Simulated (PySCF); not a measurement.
Sn(Vi)2(OH)(NH2), SMILES C=[CH][Sn]([NH2])([OH])[CH]=C (C4H9NOSn) at its GFN2-xTB optimised geometry (Å):

```
16

C      1.6964    -1.4494    -1.0481
C      0.9558    -1.1541     0.0000
Sn    -1.2284    -1.1541     0.0000
N     -2.0767     0.7074     0.0000
O     -1.8561    -1.8373     1.7825
C     -2.1927    -2.3241    -1.5499
C     -3.1042    -1.8330    -2.3633
H      2.7767    -1.4233    -1.0054
H      1.2710    -1.7236    -1.9992
H      1.4177    -0.8803     0.9394
H     -1.4147     1.4494     0.1963
H     -2.7767     0.7592     0.7316
H     -1.6046    -2.7281     2.0141
H     -1.8916    -3.3606    -1.6202
H     -3.5784    -2.4434    -3.1196
H     -3.4168    -0.8041    -2.3103
```

Level of theory: PBE0/def2-TZVP, def2 effective core potentials past Kr (PySCF). The core electrons that the potentials of Sn replace are not part of the density.

Map of the HOMO amplitude (bohr^(-3/2)) on the plane z = 0.6 Å; orbital energy -7.24 eV, overall sign arbitrary:

```
|1111111111111111111111111111111|
|1111111111111111111111111111111|
|1111111111111111111111111111111|
|1111111111111111111111111111111|
|1111111111111111111111111111111|
|1111111111111111111111111111111|
|1111111111111111111111111111111|
|1111111111122211111111111111111|
|1111111111222222111111111111111|
|1111111111222222211111111111111|
|1111111112333222211111111111111|
|1111111123443322211111111111111|
|1111111246754322211111111111111|
|1111111369964322211111111111111|
|1111112368864322111222211111111|
|1111112346654321111222221111111|
|1111122334443211111222222111111|
|1111122233322110002332222111111|
|1111122223211100002333222111111|
|1111112222222100002332222111111|
|1111111122221100001222221111111|
|1111111111111110011222221111111|
|1111111111111111111222221111111|
|1111111111111111111222211111111|
|1111111111111111111122111111111|
|1111111111111111111111111111111|
|1111111111111111111111111111111|
|1111111111111111111111111111111|
|1111111111111111111111111111111|
|1111111111111111111111111111111|
|1111111111111111111111111111111|
```
Scale: ten equal steps from -0.048 (start of '0') to 0.205 (end of '9'), in the order '0123456789'; x runs from -5.00 to 5.00, y from -5.00 (bottom) to 5.00 (top).
